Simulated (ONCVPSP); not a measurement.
## francium (Fr) ONCV: all-electron and pseudo phase curves

ONCVPSP 4.0.1 input, shortened (lines: element, Z, core and valence counts, functional; n l f; lmax; l rc ep ncon nbas qcut; lloc lpopt rc5 dvloc0; l nproj debl; icmod fcfact rcfact), LDA (Perdew-Wang 92), scalar-relativistic:

```
  Fr 87.00   14    2  -001012      upf
    1    0    2.00
    2    0    2.00
    2    1    6.00
    3    0    2.00
    3    1    6.00
    3    2   10.00
    4    0    2.00
    4    1    6.00
    4    2   10.00
    4    3   14.00
    5    0    2.00
    5    1    6.00
    5    2   10.00
    6    0    2.00
    6    1    6.00
    7    0    1.00
    2
    0    4.00    0.00    4    8    1.30
    1    3.35    0.00    3    8    5.00
    2    3.95    0.03    4    8    2.10
    4    5    2.45    0.00
    0    2    2.80
    1    2    1.40
    2    1    0.50
    3    4.00    1.25
```

In the d channel the program set the typed energies aside and used 0.050 Ha.

The phase is arctan(r·R′/R) of the radial function R(r), unwrapped; energies in Ha, scanned from -2 to 5 Ha. A pole is an energy at which the radial function vanishes at the test radius. The pseudo phase is shifted by a multiple of π to meet the all-electron one at the reference energy, and phase errors are pseudo minus all-electron; the curves can meet again beyond the range given. Levels narrower than the energy grid can be missing from the lists of poles.

Problem. For each channel, where are the poles, and over which energies does the pseudopotential scatter like the atom?

Solution.

```csv
channel,radius (bohr),reference energy (Ha),"poles, all-electron","poles, pseudo",unbroken range about the reference energy with phases within 0.05 rad,phase error 1 Ha above the reference energy (rad)
s,4.05,-0.09,"-1.04, 0.56, 2.66","0.30, 0.65, 2.66, 3.29",-1.0 to 0.2,-3.143
p,3.41,-0.45,"-0.31, 1.90","-0.31, 1.89, 4.12",below 2.7,-0.002
d,4.00,0.05,"0.33, 1.93, 4.42","0.33, 1.89, 3.32",below 0.8,+0.071
```

Note: no bound ghost flagged; GHOST(+) flagged for s at 10.7 eV, s at 85.8 eV.

Phases in the p channel:

| E (Ha) | all-electron | pseudo |
| --- | --- | --- |
| -1.98 | 1.379 | 1.379 |
| -1.80 | 1.365 | 1.365 |
| -1.62 | 1.347 | 1.347 |
| -1.44 | 1.323 | 1.323 |
| -1.26 | 1.290 | 1.290 |
| -1.08 | 1.237 | 1.237 |
| -0.90 | 1.136 | 1.136 |
| -0.72 | 0.833 | 0.832 |
| -0.54 | -0.782 | -0.782 |
| -0.36 | -1.505 | -1.505 |
| -0.18 | -1.690 | -1.690 |
| 0.00 | -1.818 | -1.819 |
| 0.18 | -1.982 | -1.983 |
| 0.36 | -2.318 | -2.320 |
| 0.54 | -3.200 | -3.202 |
| 0.72 | -4.049 | -4.050 |
| 0.90 | -4.360 | -4.360 |
| 1.08 | -4.497 | -4.497 |
| 1.26 | -4.574 | -4.575 |
| 1.44 | -4.626 | -4.627 |
| 1.62 | -4.665 | -4.666 |
| 1.80 | -4.697 | -4.698 |
| 1.98 | -4.726 | -4.728 |
| 2.16 | -4.754 | -4.758 |
| 2.34 | -4.784 | -4.792 |
| 2.52 | -4.820 | -4.836 |
| 2.70 | -4.868 | -4.906 |
| 2.88 | -4.944 | -5.055 |
| 3.06 | -5.096 | -5.657 |
| 3.24 | -5.555 | -7.238 |
| 3.42 | -6.848 | -7.604 |
| 3.60 | -7.425 | -7.719 |
| 3.78 | -7.600 | -7.779 |
| 3.96 | -7.681 | -7.822 |
| 4.14 | -7.729 | -7.859 |
| 4.32 | -7.761 | -7.898 |
| 4.50 | -7.785 | -7.952 |
| 4.68 | -7.804 | -8.052 |
| 4.86 | -7.820 | -8.411 |

Run time: the ONCVPSP run behind this needed 6 s (wall time) on one thread (processor not recorded).
